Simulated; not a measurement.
The first iterations of a band of CH₆SSiTe (10 atoms, charge 0, multiplicity 1).

Level of theory: RKS PBE/def2-SVP.

```json
{
 "movable images": "9",
 "climbing image": "yes",
 "spring": "5.0 eV/Å²",
 "optimiser": "quadratic models (default)",
 "start path": "through a guess of the saddle point",
 "force threshold": "0.05 eV/Å",
 "iteration limit": "60",
 "end points": "relaxed"
}
```

Image 0:

```xyz
10
Properties=species:S:1:pos:R:3
C -1.280 1.147 -0.746
Te -1.751 -0.844 0.032
Si 0.596 -1.230 0.854
S 2.117 -0.828 -0.653
H -0.349 1.074 -1.337
H -1.173 1.866 0.086
H -2.123 1.442 -1.398
H 0.658 -2.683 1.233
H 0.941 -0.374 2.044
H 2.446 0.378 -0.112
```

Image 10:

```xyz
10
Properties=species:S:1:pos:R:3
C -1.402 1.352 -0.794
Te -1.903 -0.744 -0.367
Si -0.250 -1.395 1.436
S 1.990 -1.676 -0.134
H -0.638 1.395 -1.592
H -1.023 1.814 0.135
H -2.326 1.862 -1.127
H 2.805 -2.259 0.794
H 0.248 0.061 1.606
H 2.582 -0.461 0.045
```

| iteration | highest image above the first end (eV) | largest band force component (eV/Å) |
| --- | --- | --- |
| 1 | 3.654 | 4.363 |
| 2 | 2.891 | 2.391 |
| 3 | 2.512 | 1.523 |
| 4 | 2.405 | 1.250 |
| 5 | 2.304 | 0.782 |

Question: Does the band converge within its limit, and where does its top end?

Answer: The forces met the threshold. It ended after 16 iterations with the highest image 2.113 eV above the first end. A structure lower than the first end lies on the path between it and the top, so the climb from that side starts below the end, which may itself be a saddle point or a shallow side well. A structure lower than the last end lies on the path between it and the top, so the climb from that side starts below the end, which may itself be a saddle point or a shallow side well. A vibrational analysis at the climbing image gives one clearly imaginary mode, 684i cm⁻¹: a first-order saddle point. The orbitals stay closed-shell, which can raise the energy where a bond breaks towards radicals; this wasn't checked here.

Run time: 3.7 min on 2 threads of Intel(R) Xeon(R) 6975P-C (Granite Rapids) (shared host), peak memory 0.18 GiB.
